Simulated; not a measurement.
RhCl porphine (C₂₀H₁₂ClN₄Rh), relaxed as a singlet with RKS r2SCAN-D4/def2-SVP, starting from the force-field geometry. Force threshold 0.03 eV/Å.

In the def2 sets Rh takes a core potential; there is no spin–orbit coupling. Single mean-field runs in def2-SVP are fitted with def2-universal-jkfit. The restricted singlet is unstable towards broken spin symmetry in Hartree–Fock (as tested in another run); at r2SCAN-D4/def2-SVP this wasn't settled.

Start:

| atom | x (Å) | y (Å) | z (Å) |
| --- | --- | --- | --- |
| C1 | 2.2133 | -1.5373 | 3.3528 |
| C2 | 1.4127 | -2.6717 | 3.0350 |
| C3 | 0.5855 | -2.3542 | 1.9798 |
| C4 | -0.3650 | -3.1940 | 1.3803 |
| C5 | -1.1876 | -2.8691 | 0.3006 |
| C6 | -2.1441 | -3.7187 | -0.2930 |
| C7 | -2.7444 | -3.0106 | -1.3369 |
| C8 | -2.2005 | -1.7349 | -1.3906 |
| C9 | -2.5364 | -0.7191 | -2.3064 |
| C10 | -2.0009 | 0.6021 | -2.3435 |
| C11 | -2.3165 | 1.5902 | -3.2375 |
| C12 | -1.5367 | 2.7100 | -2.9470 |
| C13 | -0.7171 | 2.3991 | -1.8677 |
| C14 | 0.2491 | 3.2367 | -1.2865 |
| C15 | 1.0744 | 2.9447 | -0.1959 |
| C16 | 2.0372 | 3.7658 | 0.4064 |
| C17 | 2.6316 | 3.0632 | 1.4228 |
| C18 | 2.0877 | 1.7844 | 1.4819 |
| C19 | 2.4388 | 0.7469 | 2.3815 |
| C20 | 1.8716 | -0.5173 | 2.4599 |
| N21 | 0.8653 | -1.0154 | 1.6051 |
| N22 | 1.1015 | 1.6882 | 0.4877 |
| N23 | -0.9661 | 1.0933 | -1.5055 |
| N24 | -1.2345 | -1.6486 | -0.3708 |
| H25 | 2.9484 | -1.4912 | 4.1285 |
| H26 | 1.4779 | -3.5962 | 3.5721 |
| H27 | -0.4496 | -4.1903 | 1.7994 |
| H28 | -2.3625 | -4.7421 | -0.0139 |
| H29 | -3.5395 | -3.3970 | -1.9813 |
| H30 | -3.3227 | -0.9451 | -3.0055 |
| H31 | -3.0585 | 1.5455 | -4.0122 |
| H32 | -1.5869 | 3.6621 | -3.4876 |
| H33 | 0.3285 | 4.2513 | -1.6823 |
| H34 | 2.2396 | 4.8094 | 0.1164 |
| H35 | 3.4169 | 3.4473 | 2.0912 |
| H36 | 3.2060 | 0.9828 | 3.1447 |
| Rh37 | 0.2781 | -0.1200 | -0.2223 |
| Cl38 | 1.8053 | -0.8504 | -1.6598 |

Q: Estimate the energy that the relaxation releases and the steps that it takes.

A: 190.7 kJ/mol, in 6 steps; 48 s on 2 threads of AMD EPYC 7R13 on a shared host and a share (18 GiB) of an NVIDIA H100 80GB HBM3. No frequencies were taken in this run, so the end may be a saddle point.

Q: Does the start keep its bonding and symmetry?

A: By distances, no bond broke or formed. The bond that changes most is N23–Rh37, from 2.16 to 2.03 Å (atoms count from 1). Point group C4v at the start, C4v at the end, both within 0.05 Å.

Q: Predict the relaxed structure.

A: 
```xyz
38

C     2.217   -1.561    3.322
C     1.447   -2.654    3.042
C     0.591   -2.291    1.938
C    -0.335   -3.139    1.340
C    -1.171   -2.811    0.279
C    -2.127   -3.709   -0.323
C    -2.731   -3.023   -1.338
C    -2.146   -1.705   -1.358
C    -2.481   -0.702   -2.262
C    -1.934    0.576   -2.299
C    -2.301    1.601   -3.245
C    -1.532    2.694   -2.963
C    -0.693    2.339   -1.845
C     0.252    3.178   -1.265
C     1.070    2.859   -0.186
C     2.042    3.749    0.400
C     2.648    3.062    1.414
C     2.046    1.752    1.449
C     2.400    0.740    2.335
C     1.834   -0.529    2.390
N     0.828   -0.987    1.572
N     1.074    1.657    0.481
N    -0.969    1.053   -1.443
N    -1.215   -1.591   -0.353
H     2.981   -1.448    4.090
H     1.445   -3.628    3.531
H    -0.411   -4.153    1.739
H    -2.302   -4.734    0.003
H    -3.507   -3.365   -2.022
H    -3.240   -0.940   -3.011
H    -3.058    1.484   -4.021
H    -1.522    3.664   -3.460
H     0.363    4.176   -1.696
H     2.226    4.770    0.066
H     3.434    3.400    2.089
H     3.196    0.961    3.051
Rh   -0.002    0.001    0.001
Cl    1.580   -0.743   -1.443
```
Bond lengths: 20 × C–C 1.37 to 1.44 Å; 8 × C–N 1.38 Å; 4 × N–Rh 2.03 Å; 1 × Cl–Rh 2.27 Å; 12 × C–H 1.09 Å.
